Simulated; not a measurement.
Born–Oppenheimer molecular dynamics of F3GeHO (6 atoms, charge 0, multiplicity 1). It starts from a relaxed structure.

The calculation used RHF/def2-SVP.

```
ensemble                      : NVE (velocity Verlet)
time step                     : 0.5 fs
steps asked                   : 100
starting velocities drawn for : 2000 K
seed                          : 468113
```

First frame:

```xyz
6
Properties=species:S:1:pos:R:3
Ge -0.015 -0.020 0.027
O -0.027 -0.074 1.733
H -0.848 -0.186 2.191
F 1.575 0.014 -0.516
F -0.807 1.342 -0.580
F -0.787 -1.357 -0.657
```

Problem. What does the run give?

Solution. All steps were run.

- steps done: 100
- time covered: 50 fs
- mean temperature over the second half: 874 K
- spread of the potential energy over the second half: 38.5 meV per atom
- mean potential energy of the second half above the start: 97.3 meV per atom

The conserved energy stayed within 0.56 meV per atom of its start (net change 0.51 meV per atom), so the integration is sound. A run of 0.05 ps of so small a system gives no equilibrium averages.

Problem. What happens to the structure?

Solution. The same pairs are bonded in the first frame and the last. Pairs count as bonded within 1.25 times the sum of covalent radii (0.12 Å more for H–H). The details hang on the random start.

Problem. How do temperature and energy run in time?

Solution. 
```
time (fs)  T (K)  potential energy less start (eV)  conserved less start (meV/atom)
      0.0   2000                             0.000                             0.00
      2.5   1829                             0.090                             0.27
      5.0   1511                             0.255                             0.38
      7.5   1300                             0.362                             0.08
     10.0    914                             0.564                             0.48
     12.5    772                             0.637                             0.32
     15.0    742                             0.652                             0.20
     17.5    706                             0.672                             0.53
     20.0    871                             0.585                             0.17
     22.5    873                             0.584                             0.27
     25.0    809                             0.618                             0.36
     27.5    603                             0.723                             0.10
     30.0    222                             0.922                             0.45
     32.5    245                             0.909                             0.26
     35.0    535                             0.758                             0.08
     37.5    741                             0.654                             0.42
     40.0   1222                             0.402                             0.01
     42.5   1340                             0.343                             0.31
     45.0   1331                             0.348                             0.36
     47.5   1432                             0.295                             0.11
     50.0   1349                             0.340                             0.51
```

The run took 3.2 min on 1 thread of Arm Neoverse V1, on a shared host, peak memory 0.18 GiB.
